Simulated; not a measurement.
A set of 12 reactions (ligand exchange), with CCSD(T)/CBS values in kJ/mol:

| reaction | ΔE |
| --- | --- |
| `[SiH3]N[CH2][GeH3]` + `CN[SiH2]O` → `C[N]([GeH3])[SiH2]O` + `CN[SiH3]` | -30.6 |
| `C[SiH](Cl)[SnH3]` + CH₃OH → `CO[SiH](C)Cl` + `[SnH4]` | -82.7 |
| `B[SiH](C)C` + `C[SiH](O)Br` → `BO[SiH](C)Br` + `C[SiH2]C` | -165.2 |
| `F[SiH]([AlH2])[AlH][Cl]` + `CC(C)N` → `CC(C)[NH][AlH][Cl]` + `F[SiH2][AlH2]` | -75.6 |
| `NC[SiH2][SiH2]Cl` + `[OH][GeH3]` → `Cl[SiH2][O][GeH3]` + `NC[SiH3]` | -123.9 |
| `[GeH3][SiH]1CO1` + `[AsH3]` → `[AsH2][SiH]1CO1` + GeH₄ | -15.8 |
| `NBS` + CH₃NH₂ → `CNBS` + NH₃ | -11.9 |
| `O[SiH](O)C#C[SiH3]` + CH₃SH → `CS[SiH](O)O` + `C#C[SiH3]` | -25.8 |
| `[CH3][Al]([F])[CH2]O` + `[SiH3]S` → `[CH3][Al]([F])[S][SiH3]` + CH₃OH | -150.3 |
| `SCBCl` + `C[SeH]` → `C[Se]BCl` + CH₃SH | -79.2 |
| `O[SiH2][S][GeH3]` + `S[SiH2]Cl` → `Cl[SiH2][S][GeH3]` + `O[SiH2]S` | -0.7 |
| `CC(C)[CH2][AlH2]` + `CCCS` → `CCC[S][AlH2]` + `CC(C)C` | -131.7 |

Computed with an electronic-structure code on PBE0-D4/def2-TZVP structures; ΔE is electronic, products minus reactants. CCSD(T)/CBS adds triple-zeta CCSD(T) − MP2 to the extrapolated MP2 energy (def2 sets, frozen cores). This one scheme is used for every species. DFT in def2-TZVPP. B3LYP here is the variant with VWN-RPA as its local correlation; programs differ in this. def2 core potentials past Kr. For As, Br, Ge, Se, Sn outer-core shells are correlated without core-valence functions, which leaves a few kJ/mol of doubt a bond. Scalar relativity is left out up to krypton. Each species was taken in one conformer, which may not be the lowest. Close contacts that the SMILES don't draw, and that count in the energies: Cl···Al 2.51 Å in `F[SiH]([AlH2])[AlH][Cl]`.

**Question.** Give the mean, mean absolute and largest difference (level minus CCSD(T)/CBS, kJ/mol) for: PBE-D4, r2SCAN-D4, B3LYP-D4, ωB97X-V, ωB97M-V, B2PLYP, r2SCAN, PBE0, MP2/def2-TZVPP, CCSD/def2-TZVPP, CCSD(T)/def2-TZVPP, HF/def2-QZVPP, MP2/CBS(def2), CCSD/CBS(def2). (Estimate.)

**Answer.** The calculation gave: 
| level | mean | mean absolute | largest |
| --- | --- | --- | --- |
| PBE-D4 | 7.6 | 8.6 | 27.8 |
| r2SCAN-D4 | 0.8 | 2.7 | 8.5 |
| B3LYP-D4 | 0.3 | 2.7 | 6.3 |
| ωB97X-V | 1.3 | 2.7 | -8.4 |
| ωB97M-V | 0.6 | 3.8 | -10.0 |
| B2PLYP | -1.2 | 4.1 | -9.4 |
| r2SCAN | 1.0 | 2.8 | 8.6 |
| PBE0 | 5.7 | 5.8 | 18.8 |
| MP2/def2-TZVPP | -4.1 | 4.4 | -9.6 |
| CCSD/def2-TZVPP | -0.7 | 3.7 | -10.0 |
| CCSD(T)/def2-TZVPP | -0.4 | 2.3 | -8.3 |
| HF/def2-QZVPP | -7.0 | 13.0 | -35.6 |
| MP2/CBS(def2) | -3.6 | 3.6 | -6.8 |
| CCSD/CBS(def2) | -0.2 | 1.6 | -5.6 |

The largest T1 diagnostic in the set is 0.014, for `[GeH3][SiH]1CO1` (customary mark 0.02).

CCSD(T)/CBS is a level of theory with its own doubt, and the functionals carry their triple-zeta basis error, so these figures describe this set and don't rank the functionals.

Wall-clock times of runs on species here (4 to 16 atoms): PBE-D4/def2-TZVPP single point (46 runs), 0.35 to 23 s each on 2 to 4 threads, plus one NVIDIA H100 GPU for 3 of the runs; wB97X-V/def2-TZVPP single point (46 runs), 0.8 to 22 s each on 2 to 4 threads, plus one NVIDIA H100 GPU for 3 of the runs; MP2/def2-QZVPP single point (39 runs), 4.5 to 68 s each on 2 to 4 threads, plus one NVIDIA H100 GPU for 4 of the runs; PBE0-D4/def2-TZVP vibrational analysis (34 runs), 4.7 s to 8.3 min each on 2 to 4 threads, plus one NVIDIA H100 GPU for one of the runs. They ran on various AMD EPYC, Arm Neoverse and Intel Xeon processors (where recorded). Some hosts and some GPUs were shared, so the times are rough. The program was a development build.
